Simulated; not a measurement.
Results at the PBE0-D4/def2-TZVP geometry: LUMO energy (ωB97M-V/def2-TZVPP) 2.33 eV; HOMO–LUMO gap (PBE/def2-TZVPP) 6.88 eV; size of the dipole moment (PBE/def2-TZVPP) 1.37 D.

Each molecule was computed in one conformer, which needn't be the lowest.

**Question.** Which molecule gave them?
A. `CO[SiH](C)O[Si](O)(O)O`
B. `CO[Si](C)(O)F`
C. `[SiH3][SiH3]`
D. `CO[Si](O)(O)O`

**Answer.** B. The others give `CO[Si](O)(O)O`: 1.87, 6.18, 0.25; `[SiH3][SiH3]`: 1.99, 6.70, 0.00; `CO[SiH](C)O[Si](O)(O)O`: 1.88, 6.17, 1.15.

Wall-clock times of runs on species here: PBE0-D4/def2-TZVP vibrational analysis (2 runs), 20 s to 3.2 min each. They ran on 2 to 4 threads of Arm Neoverse V2 (where recorded). Some shared hosts; development build.
